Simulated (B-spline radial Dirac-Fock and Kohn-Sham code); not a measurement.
M3 emission of At⁷⁺

System: At⁷⁺, [Xe] 4f14 5d10, inside a Watson sphere of charge -7 and radius 3 Å (a model of the Madelung potential; inside it an electron's potential energy is raised by 33.6 eV).

Input of the calculation (task.json; shells as n, l, electrons):

```json
{"items": [{
  "Z": 85,
  "q": 7,
  "cfg": [[1, 0, 2], [2, 0, 2], [2, 1, 6], [3, 0, 2], [3, 1, 6], [3, 2, 10], [4, 0, 2], [4, 1, 6], [4, 2, 10], [4, 3, 14], [5, 0, 2], [5, 1, 6], [5, 2, 10]],
  "A": 210,
  "rrms": 5.5391,
  "watson": [-7, 3.0],
  "do": ["binding", "quiet", "decay"],
  "holes": ["K", "L1", "L2", "L3", "M1", "M2", "M3", "M4", "M5", "N1", "N2", "N3", "N4", "N5", "N6", "N7"]
}]}
```

Launch: `python xray_run.py task.json out`

These are calculated numbers from a B-spline atomic structure program; the model is independent-particle radiative and Coulomb Auger rates from relativistic LDA hole-state orbitals, with Dirac-Fock energies.

```tsv
line	multipole	energy (eV)	rate (s⁻¹)	share (%)
M3-M4	E1	512.6	2.08e+11	0.163
M3-M5	E1	633.7	3.74e+12	2.93
M3-N1	E1	2371.0	1.93e+13	15.1
M3-N2	E2	2511.0	5.79e+10	0.0455
M3-N3	E2	2658.3	4.86e+10	0.0382
M3-N4	E1	2885.2	9.62e+12	7.55
Mγ (M3-N5)	E1	2912.6	7.37e+13	57.9
M3-N6	E2	3210.8	1.44e+11	0.113
M3-N7	E2	3217.1	8.52e+11	0.668
M3-O1	E1	3219.7	4.51e+12	3.54
M3-O4	E1	3379.4	1.73e+12	1.36
M3-O5	E1	3383.5	1.35e+13	10.6
```

The listed lines hold 100.0 % of the radiative rate. The radiative width is 0.0839 eV in the length form and 0.0833 eV in the velocity form; the two differ because the transition energies are not eigenvalue differences of the potential that gave the orbitals.
